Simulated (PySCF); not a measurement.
Gas-phase equilibrium of 1 mol NH₃, 75 mol H₂ at 800 K and 0.00133 bar, among 8 species (NH, N₂, H, H₂, N₂H₂, N, NH₃, NH₂). Only gases are allowed; each row takes one source of thermochemistry for all species, and Cantera finds the minimum.

Energies from PySCF, thermal terms from the rigid-rotor harmonic-oscillator model, ideal gas at 1 bar. Table values come from the NASA 1993 polynomials. † marks an energy on the PBE0/def2-TZVP geometry and frequencies. CCSD(T) freezes the core. The species in the table below are closed-shell singlets. B3LYP is the form with VWN-RPA correlation. CCSD(T) isn't extrapolated to the basis-set limit. The harmonic model lacks anharmonicity and excited electronic states, which grow with temperature; levels with a mode under 35 cm⁻¹ are left out.

Molecules larger than those listed are left out. Table species left out: N2H4.

Mole fractions:

```csv
thermochemistry,x H₂,x N₂,x NH₃
table,0.99,0.0065,3.2e-7
B3LYP/def2-TZVP†,0.99,0.0065,1.6e-7
CCSD(T)/def2-TZVPP†,0.99,0.0065,1.3e-7
M06-2X/def2-TZVP†,0.99,0.0065,1.3e-7
PBE0/def2-QZVP†,0.99,0.0065,1.4e-5
PBE0/def2-SVP†,0.99,0.0065,3.8e-6
r2SCAN/def2-TZVP†,0.99,0.0065,6.4e-7
```
The most sensitive of these is NH₃: it spans a factor of 10^2.0 over these rows; at this temperature one factor of ten is RT ln 10 = 15 kJ/mol.
